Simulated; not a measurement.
Input (SVWN5/def2-TZVPD):

Input:
```yaml
crystal:
  periodic: [false, false, false]
  atoms:
    - {symbol: C, position_ang: [-0.00000000, -0.00000000, -1.88659538]}
    - {symbol: C, position_ang: [-0.00000000, -0.00000000, -0.68177999]}
    - {symbol: C, position_ang: [0.00000000, 0.00000000, 0.68177999]}
    - {symbol: C, position_ang: [0.00000000, 0.00000000, 1.88659538]}
    - {symbol: H, position_ang: [-0.00000000, -0.00000000, -2.94883252]}
    - {symbol: H, position_ang: [0.00000000, 0.00000000, 2.94883252]}
basis:
  gaussian:
    orbitals: def2-TZVPD
hamiltonian:
  xc: {name: SVWN5}
magnetization: {spin_polarized: true, initial_magnetization: 2}
```

Output:

```
WARN dft: RAYON_NUM_THREADS=1 ignored (pool sized by the plan → 1); use --threads N
Functional definition: SVWN5
integrals: 0.05 GiB planned
798 factors; their error is unknown
mean field: 0.64 GiB planned
mean field evaluation 1: about -4125.7613 eV, gradient 4.2e1 eV
mean field evaluation 2: about -4113.3512 eV, gradient 5.8e1 eV
mean field evaluation 4: about -4134.0487 eV, gradient 1.2e1 eV
mean field evaluation 8: about -4134.8440 eV, gradient 2.8e0 eV
mean field evaluation 16: about -4135.1106 eV, gradient 1.3e-5 eV
mean field evaluation 32: about -4135.0626 eV, gradient 3.3e0 eV
mean field evaluation 64: about -4135.1106 eV, gradient 1.8e-4 eV
mean field evaluation 96: about -4132.4154 eV, gradient 4.6e-1 eV
mean field -4135.11060298 eV, -151.9625117807 hartree, gradient 7.4e-6 eV, S^2 2.003122; 8 other end points of the search recorded, 0 dependent functions left out
reference -4135.11063858 eV, -151.9625130890 hartree; 14, 12 occupied and 152, 154 virtual orbitals, 798 factors
Total energy: -4135.11063858 eV, -151.9625130890 hartree
```
